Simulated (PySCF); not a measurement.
Problem. Give a PBE0-D3(BJ)/def2-SVP geometry of `FC(F)(F)c1ccco1`.

Solution. 
```xyz
12
C5H3F3O angstrom
F      2.1094    1.0791    1.2713
C      1.8456    0.2834    0.2316
F      2.4335   -0.8922    0.4530
F      2.4167    0.8394   -0.8388
C      0.3826    0.0811    0.0394
C     -0.3979   -1.0343    0.1002
C     -1.7263   -0.5842   -0.1702
C     -1.6320    0.7616   -0.3697
O     -0.3556    1.1698   -0.2435
H     -0.0617   -2.0463    0.3111
H     -2.6320   -1.1847   -0.2111
H     -2.3600    1.5341   -0.6029
```

Any rigid rotation of these coordinates is as good. Atoms count from 1 in this order. All 3 C–F bonds measure 1.333 to 1.336 Å. Of the pairs four or more bonds apart, F3···H10 is among the closest relative to their van der Waals radii: 2.75 Å, 103 % of the sum of Bondi's values. The 5-membered ring C5–C6–C7–C8–O9 has internal angles of 105.4° to 110.9° (sum 540°, against 540° for a flat polygon); it is planar, 0.00 Å rms from its mean plane, widest ring torsion 0°. The C–C distances run from 1.363 Å (C5–C6, aromatic) to 1.489 Å (C2–C5, drawn single), a spread of 0.126 Å.

Bonds between heavy atoms (Å): F1–C2 1.336, C2–F3 1.333, C2–F4 1.335, C2–C5 1.489, C5–C6 1.363, C6–C7 1.428, C7–C8 1.364, C8–O9 1.346, C5–O9 1.345.

Computed, not measured: PBE0-D3(BJ)/def2-SVP geometry optimisation, gas phase in PySCF.

Point group: near Cs, missed by 0.08 Å at most; the miss may be what the optimiser left on a soft mode. Stationary, but not proved a minimum.

Run time: the PBE0-D3(BJ)/def2-SVP geometry optimisation behind this (12 atoms in its input) took 87 s on one thread of Arm Neoverse V2, with a peak memory of 0.71 GiB. The host was shared with other jobs, which can slow a run.
